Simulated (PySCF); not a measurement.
H6Al2O4, singlet, at the geometry of the source list; HF/6-31G, polarisability by finite fields in PySCF.

Input for PySCF:
```python
from pyscf import gto, scf

mol = gto.M(
    atom='''
Al    1.26790000   -0.09350000   -0.02420000
Al   -1.27290000    0.09270000    0.03640000
H    -0.07830000    1.23850000    0.03930000
O     2.02770000    0.00210000    1.42150000
H     2.40600000    0.08250000    2.28360000
O     1.93580000    0.00740000   -1.51500000
H     2.21090000    0.01280000   -2.41720000
H     0.07380000   -1.23660000    0.00420000
O    -1.97650000   -0.04710000    1.50640000
H    -2.26040000   -0.11350000    2.40470000
O    -2.00330000    0.03360000   -1.42700000
H    -2.33090000    0.02100000   -2.31280000
''',
    basis='6-31g',
    verbose=4,
)

mf = scf.RHF(mol)
mf.conv_tol = 1e-11
mf.kernel()
h0, z, done = mf.get_hcore(), mol.intor('int1e_r')[2], []
def energy(F):
    f = mf.copy()
    f.scf_summary = {}
    f.get_hcore = lambda *a: h0 + F * z
    e = f.kernel(mf.make_rdm1())
    done.append(f.converged)
    return e
F = 0.05
alpha = -(energy(F) + energy(-F) - 2 * mf.e_tot) / F**2
print('alpha_zz =', alpha)
```

**Question.** Write the output that PySCF gives for this input, abridged.

**Answer.** 
```
PySCF version 2.14.0

[INPUT] verbose = 4
[INPUT] num. atoms = 12
[INPUT] num. electrons = 64
[INPUT] charge = 0
[INPUT] spin (= nelec alpha-beta = 2S) = 0
[INPUT] symmetry False subgroup None
[INPUT] Mole.unit = angstrom
[INPUT] Symbol           X                Y                Z      unit          X                Y                Z       unit  Magmom
[...]
nuclear repulsion = 361.20420263065
number of shells = 46
number of NR pGTOs = 204
number of NR cGTOs = 74
basis = 6-31g
ecp = {}

******** <class 'pyscf.scf.hf.RHF'> ********
method = RHF
initial guess = minao
damping factor = 0
level_shift factor = 0
DIIS = <class 'pyscf.scf.diis.CDIIS'>
diis_start_cycle = 1
diis_space = 8
diis_damp = 0
SCF conv_tol = 1e-11
SCF conv_tol_grad = None
SCF max_cycles = 50
direct_scf = True
direct_scf_tol = 1e-13
Set gradient conv threshold to 3.16228e-06
Initial guess from minao.
init E= -787.213723870269
[...]
cycle= 1 E= -786.615230998198  delta_E= 0.598  |g|= 0.984  |ddm|= 3.04
[...]
cycle= 2 E= -786.746937099372  delta_E= -0.132  |g|= 0.598  |ddm|= 1.11
[...]
cycle= 3 E= -786.813218352053  delta_E= -0.0663  |g|= 0.0455  |ddm|= 0.425
[...]
cycle= 4 E= -786.814048427664  delta_E= -0.00083  |g|= 0.00318  |ddm|= 0.0912
[...]
cycle= 5 E= -786.814055722758  delta_E= -7.3e-06  |g|= 0.000605  |ddm|= 0.0114
[...]
cycle= 6 E= -786.814055986624  delta_E= -2.64e-07  |g|= 0.000155  |ddm|= 0.00207
[...]
cycle= 7 E= -786.814056001615  delta_E= -1.5e-08  |g|= 7.26e-05  |ddm|= 0.000446
[...]
cycle= 8 E= -786.814056003478  delta_E= -1.86e-09  |g|= 1.29e-05  |ddm|= 0.000125
[...]
cycle= 9 E= -786.814056003623  delta_E= -1.45e-10  |g|= 2.45e-06  |ddm|= 4.49e-05
[...]
cycle= 10 E= -786.814056003627  delta_E= -4.55e-12  |g|= 7.94e-07  |ddm|= 8.31e-06
[...]
Extra cycle  E= -786.81405600363  delta_E= -2.27e-12  |g|= 4.61e-07  |ddm|= 1.54e-06
converged SCF energy = -786.81405600363

******** <class 'pyscf.scf.hf.RHF'> ********
method = RHF
initial guess = minao
damping factor = 0
level_shift factor = 0
DIIS = <class 'pyscf.scf.diis.CDIIS'>
diis_start_cycle = 1
diis_space = 8
diis_damp = 0
SCF conv_tol = 1e-11
SCF conv_tol_grad = None
SCF max_cycles = 50
direct_scf = True
direct_scf_tol = 1e-13
Overwritten attributes  get_hcore  of <class 'pyscf.scf.hf.RHF'>
Set gradient conv threshold to 3.16228e-06
init E= -786.809172329308
[...]
cycle= 1 E= -786.855543738622  delta_E= -0.0464  |g|= 0.0808  |ddm|= 0.676
[...]
cycle= 2 E= -786.85886912216  delta_E= -0.00333  |g|= 0.0331  |ddm|= 0.153
[...]
cycle= 3 E= -786.859296190795  delta_E= -0.000427  |g|= 0.0179  |ddm|= 0.0501
[...]
cycle= 4 E= -786.859409534221  delta_E= -0.000113  |g|= 0.00223  |ddm|= 0.0299
[...]
cycle= 5 E= -786.859412499026  delta_E= -2.96e-06  |g|= 0.000509  |ddm|= 0.00537
[...]
cycle= 6 E= -786.85941266001  delta_E= -1.61e-07  |g|= 0.000238  |ddm|= 0.00129
[...]
cycle= 7 E= -786.859412688168  delta_E= -2.82e-08  |g|= 5.64e-05  |ddm|= 0.000506
[...]
cycle= 8 E= -786.85941269166  delta_E= -3.49e-09  |g|= 1.14e-05  |ddm|= 0.000238
[...]
cycle= 9 E= -786.859412691792  delta_E= -1.31e-10  |g|= 2.65e-06  |ddm|= 4.77e-05
[...]
cycle= 10 E= -786.859412691802  delta_E= -1.02e-11  |g|= 1.41e-06  |ddm|= 7.43e-06
[...]
cycle= 11 E= -786.859412691805  delta_E= -2.96e-12  |g|= 3.45e-07  |ddm|= 2.26e-06
[...]
Extra cycle  E= -786.859412691801  delta_E= 4.32e-12  |g|= 1.84e-07  |ddm|= 8.42e-07
converged SCF energy = -786.859412691801

******** <class 'pyscf.scf.hf.RHF'> ********
method = RHF
initial guess = minao
damping factor = 0
level_shift factor = 0
DIIS = <class 'pyscf.scf.diis.CDIIS'>
diis_start_cycle = 1
diis_space = 8
diis_damp = 0
SCF conv_tol = 1e-11
SCF conv_tol_grad = None
SCF max_cycles = 50
direct_scf = True
direct_scf_tol = 1e-13
Set gradient conv threshold to 3.16228e-06
init E= -786.818939677949
[...]
cycle= 1 E= -786.865295236418  delta_E= -0.0464  |g|= 0.081  |ddm|= 0.675
[...]
cycle= 2 E= -786.868600460939  delta_E= -0.00331  |g|= 0.0332  |ddm|= 0.153
[...]
cycle= 3 E= -786.869023424054  delta_E= -0.000423  |g|= 0.0179  |ddm|= 0.0495
[...]
cycle= 4 E= -786.869135767591  delta_E= -0.000112  |g|= 0.00219  |ddm|= 0.0296
[...]
cycle= 5 E= -786.869138587962  delta_E= -2.82e-06  |g|= 0.000496  |ddm|= 0.0052
[...]
cycle= 6 E= -786.869138740625  delta_E= -1.53e-07  |g|= 0.000233  |ddm|= 0.00126
[...]
cycle= 7 E= -786.869138767053  delta_E= -2.64e-08  |g|= 5.58e-05  |ddm|= 0.000485
[...]
cycle= 8 E= -786.869138770448  delta_E= -3.4e-09  |g|= 1.15e-05  |ddm|= 0.000234
[...]
cycle= 9 E= -786.869138770581  delta_E= -1.33e-10  |g|= 3.31e-06  |ddm|= 4.73e-05
[...]
cycle= 10 E= -786.869138770586  delta_E= -5e-12  |g|= 1.71e-06  |ddm|= 6.98e-06
[...]
Extra cycle  E= -786.869138770584  delta_E= 2.27e-12  |g|= 1.14e-06  |ddm|= 2.75e-06
converged SCF energy = -786.869138770584
alpha_zz = 40.17578205020981
```
